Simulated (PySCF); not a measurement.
## Name the molecule from its bond curve

A diatomic of charge 0 contains At. Its doublet curve at B3LYP in a double-zeta basis (scalar-relativistic core potentials, PySCF), in eV from the separated fragments:

R (Å), E (eV) and a bar:
```
    1.965     -1.532 ##############################
    2.057     -1.983 ##############
    2.148     -2.238 #####
    2.216     -2.333 #
    2.285     -2.365 
    2.354     -2.349 #
    2.445     -2.272 ###
    2.559     -2.115 #########
    2.696     -1.873 #################
    2.879     -1.519 ##############################
```

The fit gives ωe = 558 cm⁻¹ and the rotational constant Bₑ = 0.3707 cm⁻¹.

Question: Which atom is the partner?

Answer: The minimum lies at 2.294 Å, so the reduced mass is 16.8576 u Å² cm⁻¹/(Bₑ·Re²) = 8.641 u. With At at 209.99 u the partner weighs about 9.0 u: Be. The molecule is BeAt.

These are scalar-relativistic numbers at best; spin–orbit coupling would shift them, the dissociation energy most. The state was picked by a PBE0 search and need not be the measured ground state.
